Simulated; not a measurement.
F$_{2}$HOSb (`[OH][Sb]([F])[F]`). The species carries charge 0 and has multiplicity 1. Sb: def2 effective core potential.

**Question.** List the harmonic frequencies (cm⁻¹, unscaled) at PBE0-D4/def2-TZVP. (Best estimate.)

**Answer.** Computed: 160, 210, 239, 294, 620, 634, 670, 843, 3850.

**Question.** Is this a minimum?

**Answer.** Yes, all 9 modes are real.

**Question.** Give the ideal-gas thermochemistry at 298.15 K and 1 bar (rigid rotor, harmonic oscillator; point group Cs, symmetry number 1).

**Answer.** Zero-point energy 45.0 kJ/mol; H(298) − E = 61.7 kJ/mol; entropy 320.3 J/(mol·K), of which translation 173.4, rotation 108.5, vibration 38.5; G(298) − E = -33.8 kJ/mol.

**Question.** Rotational constants (cm⁻¹)?

**Answer.** 0.1513, 0.149, 0.1164.

Wall-clock times of runs on this molecule (5 atoms): PBE0-D4/def2-TZVP relaxation, 20 s; PBE0-D4/def2-TZVP vibrational analysis, 62 s. They ran on 2 threads of Arm Neoverse V1. The hosts were shared, so the times are rough. The program was a development build.
